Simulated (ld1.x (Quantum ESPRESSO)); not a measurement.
## Transferability test, ultrasoft potential for carbon

```
Element                 : carbon (C)
Generator               : ld1.x (Quantum ESPRESSO) 7.5
Type                    : ultrasoft
Functional              : PBE
Relativity              : scalar-relativistic
Frozen core             : [He]
Valence charge          : 4
Reference configuration : 2s2 2p2
Partial waves           : 2s (bound): rcut 1.05, rcutus 1.35 bohr; 2s channel at 0.65 Ry: rcut 1.05, rcutus 1.35 bohr; 2p (bound): rcut 1.60, rcutus 2.15 bohr; 2p channel at 2.7 Ry: rcut 1.60, rcutus 2.15 bohr; 3d channel at 0.45 Ry: rcut 1.90, rcutus 2.15 bohr
Local potential         : all-electron potential smoothed inside 1.35 bohr (lloc = -2)
Core correction         : none
Augmentation charge     : PSQ, radius 1.00 bohr
```

Energies are relative to the spin-unpolarised reference configuration 2s2 2p2; without spin polarisation the order of configurations can differ from experiment.

```
valence configuration  charge  ΔE all-electron (eV)  error AE − PS (meV)
              2s2 2p1      +1                10.862                 +4.6
              2s2 2p0      +2                35.018                  +92
              2s1 2p0      +3                83.212                 +245
              2s1 2p3       0                 8.478                 +3.9
            2s2 2p2.3    -0.3                -1.158                 -0.4
            2s2 2p1.5    +0.5                 3.963                 -0.4
              2s1 2p2      +1                19.615                 -5.8
```

Time and hardware: the run behind this took 0.97 s (wall time) on one thread (processor not recorded).
